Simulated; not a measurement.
Reactions of FH4NOSn (`[NH2][SnH]([OH])[F]`).

Isolated molecules relaxed with PBE0-D4/def2-TZVP; ΔE leaves out vibrations. CCSD(T)/CBS is the MP2 limit (def2-TZVPP, def2-QZVPP) plus CCSD(T) − MP2 in def2-TZVPP, frozen cores. This one scheme is used for every species. Functionals use def2-TZVPP. Elements past krypton have def2 core potentials. For In, Se, Sn outer-core shells are correlated without core-valence functions, which leaves a few kJ/mol of doubt a bond. Scalar relativity is left out up to krypton. Each species was taken in one conformer, which may not be the lowest.

```csv
reaction,CCSD(T)/CBS(def2) (kJ/mol)
`[NH2][SnH]([OH])[F]` + CH₄ → `[CH3][SnH]([OH])[F]` + NH₃,16
`[NH2][SnH]([OH])[F]` → `[NH2][Sn][F]` + H₂O,-15
`[NH2][SnH]([OH])[F]` + `C=[Se]` → `[OH][SnH2][F]` + `NC=[Se]`,?
`[NH2][SnH]([OH])[F]` + `[F][In]([F])[O][SiH3]` → `[NH2][SnH]([F])[O][SiH3]` + `[OH][In]([F])[F]`,-6
`[NH2][SnH]([OH])[F]` + `O=C=NBCl` → `[NH2][SnH]([OH])[Cl]` + `O=C=NBF`,?
`[NH2][SnH]([OH])[F]` + CH₄ → `[CH3][SnH]([NH2])[OH]` + H–F,81
`[NH2][SnH]([OH])[F]` + `C=CCl` → `[NH2][SnH2][F]` + `O/C=C\Cl`,90
`[NH2][SnH]([OH])[F]` + `C=O` → `[NH2][SnH]([OH])[CH]=O` + H–F,92
`[NH2][SnH]([OH])[F]` + CH₄ → `[CH3][SnH]([NH2])[F]` + H₂O,43
`[NH2][SnH]([OH])[F]` + `C[CH]([AlH2])CCl` → `[NH2][SnH]([F])[Cl]` + `C[CH]([AlH2])CO`,?
```

Question: Fill in the missing values. (Estimate.)

Answer: The calculation gave: `[NH2][SnH]([OH])[F]` + `C=[Se]` → `[OH][SnH2][F]` + `NC=[Se]`: -8.3 kJ/mol; `[NH2][SnH]([OH])[F]` + `O=C=NBCl` → `[NH2][SnH]([OH])[Cl]` + `O=C=NBF`: -87.2 kJ/mol; `[NH2][SnH]([OH])[F]` + `C[CH]([AlH2])CCl` → `[NH2][SnH]([F])[Cl]` + `C[CH]([AlH2])CO`: -30.6 kJ/mol.

Largest T1 diagnostic: 0.018, for `[OH][In]([F])[F]`.

Wall-clock times of runs on species here (2 to 14 atoms): PBE0-D4/def2-TZVPP single point (26 runs), 0.15 to 5.5 s each; PBE0-D4/def2-TZVP vibrational analysis (21 runs), 0.8 s to 2.2 min each. They ran on 2 to 4 threads of various AMD EPYC, Arm Neoverse and Intel Xeon processors (where recorded). Some hosts were shared with other jobs. The program was a development build.
